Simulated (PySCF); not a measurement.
**Dipole moment and polarisability of `C[P@@H](=O)c1ccc(F)cc1`**

Species: C7H8FOP.
Numbering: `[CH3:1][P@@H:2](=[O:3])[c:4]1[cH:5][cH:6][c:7]([F:8])[cH:9][cH:10]1` (hydrogens: H11, H12, H13 on C1; H14 on P2; H15 on C5; H16 on C6; H17 on C9; H18 on C10)

Geometry (PBE0-D3(BJ)/def2-SVP, Å), atoms numbered from 1 in this order:
```xyz
18
C7H8FOP angstrom
C      2.475   -0.269   -0.667
P      1.482   -0.026    0.830
O      1.785    1.218    1.604
C     -0.250   -0.114    0.299
C     -1.058    0.983    0.614
C     -2.396    1.005    0.230
C     -2.911   -0.083   -0.465
F     -4.186   -0.070   -0.842
C     -2.131   -1.192   -0.778
C     -0.795   -1.202   -0.392
H      2.300    0.584   -1.339
H      2.212   -1.204   -1.183
H      3.539   -0.290   -0.388
H      1.677   -1.259    1.527
H     -0.612    1.816    1.165
H     -3.047    1.850    0.461
H     -2.582   -2.027   -1.317
H     -0.179   -2.074   -0.633
```

Level: PBE0/def2-SVPD (PySCF), static field, nuclei fixed, core orbitals frozen in the response. The polarisability tensor in these axes (au):

```
x   136.13  -3.60  10.77
y    -3.60 100.99  14.82
z    10.77  14.82  84.34
```

Question: What are the eigenvalues, a third of the trace, and Δα (Δα² = ½Σ(αi − αj)² over the three pairs)?

Answer: Principal values 73.69, 109.49 and 138.29 au; mean 107.15 au = 15.88 Å³ = 17.67 × 10⁻⁴⁰ C²·m²/J; Δα = 56.06 au (52 % of the mean).

Question: What is the dipole moment, and where does it point?

Answer: (-0.09, -2.93, -2.46) D, 3.83 D in size, pointing from the negative to the positive side. Measured along this direction, the outermost atoms are H15 and O3 at the negative end and H17 at the positive end.

Question: Molar refractivity from α?

Answer: Lorentz–Lorenz: R = (4π/3)N_A α = 2.5225 cm³/(mol·Å³) × 15.88 Å³ = 40.1 cm³/mol, in the limit of long wavelengths.

Question: How large is μ²/3kT at 273 K beside α?

Answer: In Gaussian units μ²/3kT = 129.73 Å³ against 15.88 Å³, a ratio of 8.17; the Debye molar polarisation (4π/3)N_A(α + μ²/3kT) is 367.3 cm³/mol, leaving out the vibrational part.

Question: Refractivity n − 1 of an ideal gas of it at 500 K and 1 atm, from the electronic α?

Answer: N = p/kT = 1.4678 × 10¹⁹ cm⁻³, so n − 1 = 2π × N × 15.88 × 10⁻²⁴ cm³ = 1464 × 10⁻⁶ at long wavelengths.

Question: Directions of the eigenvectors, and the extent of the frame along each?

Answer: Largest value along (0.98, -0.02, 0.19), where the nuclei span 7.67 Å; middle along (-0.08, 0.87, 0.48), 4.40 Å; least along (-0.18, -0.49, 0.86), 3.46 Å. The response follows the extents in order.

Question: Find the Langevin capture rate constant for H3+ (3.023 u) meeting this molecule (158.030 u), k = 2.342 × 10⁻⁹ cm³/s × √(α in Å³ / reduced mass in u).

Answer: The reduced mass is 2.97 u, so k = 5.42 × 10⁻⁹ cm³/s. The formula leaves out the permanent dipole, which adds to the capture rate.

Geometry: PBE0-D3(BJ)/def2-SVP, one conformer, isolated molecule.

The run behind these numbers computed excited states as well. The run took 8.4 min (grids of density and orbitals included) on one thread of an Arm Neoverse V1, shared host, and the process peaked at 1.2 GiB of memory.
